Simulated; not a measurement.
Reaction (ligand exchange at a B–C bond): `CCB(F)CC` + H₂S → `CCB(F)S` + ethane

Isolated molecules relaxed with PBE0-D4/def2-TZVP; ΔE leaves out vibrations. CCSD(T)/CBS adds triple-zeta CCSD(T) − MP2 to the extrapolated MP2 energy (def2 sets, frozen cores). This one scheme is used for every species. Functionals use def2-TZVPP. One conformer a species, not always the lowest.

| level | ΔE (kJ/mol) |
| --- | --- |
| r2SCAN0-D4 | -76.7 |
| BHLYP | -74.5 |

Question: What does CCSD(T)/CBS give? (Best estimate.)

Answer: the program gave: -72.6 kJ/mol. The listed levels differ from it by -4.1, -1.9 kJ/mol.

Largest T1 diagnostic among the species: 0.012.

At CCSD(T), def2-SVP lies −8.0 kJ/mol from the extrapolated value and def2-TZVPP −0.7 kJ/mol. From BLYP to BHLYP (50 % exact exchange), in def2-TZVPP and without D4, ΔE moves by +5.2 kJ/mol.

CCSD(T)/CBS has its own doubt, a few kJ/mol and more with outer-core shells, so smaller differences from it don't rank the levels.

Wall times of runs on species here: PBE0-D4/def2-TZVP vibrational analysis (4 runs), 2.9 s to 3.4 min each. They ran on 2 to 4 threads of Arm Neoverse V2 or Intel Xeon 6975P-C (where recorded). Some shared hosts; development build.
